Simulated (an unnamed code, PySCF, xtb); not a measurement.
Reaction R1 → P1 + P2, each structure at its B3LYP-D3(BJ)/def2-SVP stationary point, reached from a drawn start (curvature not checked).
R1: Cl5H3NNb (SMILES [NH3+][Nb-]([Cl])([Cl])([Cl])([Cl])[Cl]), charge 0, multiplicity 1.
P1, Cl4H2NNb (SMILES [NH2][Nb]([Cl])([Cl])([Cl])[Cl]) (charge 0, multiplicity 1):
```xyz
8

N     -1.303     0.142     0.008
Nb     0.637    -0.070    -0.004
Cl     0.174    -2.356    -0.182
Cl     1.762    -0.347     1.990
Cl     0.681     2.263     0.175
Cl     1.772    -0.039    -2.011
H     -1.954    -0.638    -0.054
H     -1.769     1.044     0.078
```
P2, HCl (SMILES Cl) (charge 0, multiplicity 1):
```xyz
2

Cl     0.0000     0.0000     0.6448
H      0.0000     0.0000    -0.6448
```

P less R. No zero-point or thermal terms; no spin–orbit coupling.

Frozen-core correlation throughout.

Run with the unnamed code (Gaussian orbitals); PySCF for M06-2X and the D3/D4 terms; xtb for the GFN methods. No computed number here is a measurement. Elements past Kr take the def2 small-core potentials, without spin–orbit coupling.

```csv
level,reaction energy (eV)
GFN1-xTB,1.922
PBE-D3(BJ)/def2-TZVPP,1.512
B3LYP-D3(BJ)/def2-TZVPP,1.508
B3LYP-D4/def2-TZVPP,1.447
PBE0-D3(BJ)/def2-TZVPP,1.531
PBE0-D4/def2-TZVPP,1.507
M06-2X/def2-TZVPP,1.441
SCS-MP2/def2-QZVPP,(withheld)
CCSD/def2-TZVPP,(withheld)
```

Q: Some entries are withheld; supply them.

A: 
- SCS-MP2/def2-QZVPP, reaction energy (eV): 1.393
- CCSD/def2-TZVPP, reaction energy (eV): 1.332

The unnamed code is a program for electronic structure.
